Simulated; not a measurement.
`C[C@@H]1C[Si@@H]1F` and `B[C@@H]1C[Si@@H]1F` differ in one atom or group.

PBE0-D4/def2-TZVP geometries, multiplicity 1.

```csv
property,`C[C@@H]1C[Si@@H]1F`
HOMO energy (PBE0/def2-TZVPP) / eV,-6.94
LUMO energy (ωB97M-V/def2-TZVPP) / eV,2.14
HOMO energy (B3LYP/def2-TZVPP) / eV,-6.75
LUMO energy (B3LYP/def2-TZVPP) / eV,0.19
HOMO–LUMO gap (ωB97M-V/def2-TZVPP) / eV,11.26
LUMO energy (PBE0/def2-TZVPP) / eV,0.45
```

What does the change do to each property? (Best estimate.)

The program gave:
```
                               property  `B[C@@H]1C[Si@@H]1F`  shift
     HOMO energy (PBE0/def2-TZVPP) / eV                 -7.38  -0.44
  LUMO energy (ωB97M-V/def2-TZVPP) / eV                  0.93  -1.21
    HOMO energy (B3LYP/def2-TZVPP) / eV                 -7.17  -0.42
    LUMO energy (B3LYP/def2-TZVPP) / eV                 -1.09  -1.28
HOMO–LUMO gap (ωB97M-V/def2-TZVPP) / eV                 10.45  -0.81
     LUMO energy (PBE0/def2-TZVPP) / eV                 -0.90  -1.35
```

With PBE0 the HOMO falls by 0.44 eV and the LUMO falls by 1.35 eV, so the gap narrows by about 0.91 eV. PBE moves the HOMO by -0.54 eV and ωB97M-V by -0.38 eV.

B3LYP here is the variant with VWN-RPA as its local correlation; programs differ in this.

Positive LUMOs are unbound, so they and the gaps depend on the basis.

Wall-clock times of runs on species here (11 to 12 atoms): PBE0-D4/def2-TZVPP single point (2 runs), 2.8 to 4.6 s each; B97M-V/def2-TZVPP single point, 9 s; PBE0-D4/def2-TZVP relaxation (2 runs), 24 to 58 s each; PBE0-D4/def2-TZVP vibrational analysis, 4.6 min. They ran on 4 threads of Arm Neoverse N1 or Arm Neoverse V1. The hosts were shared, and the program was a development build.
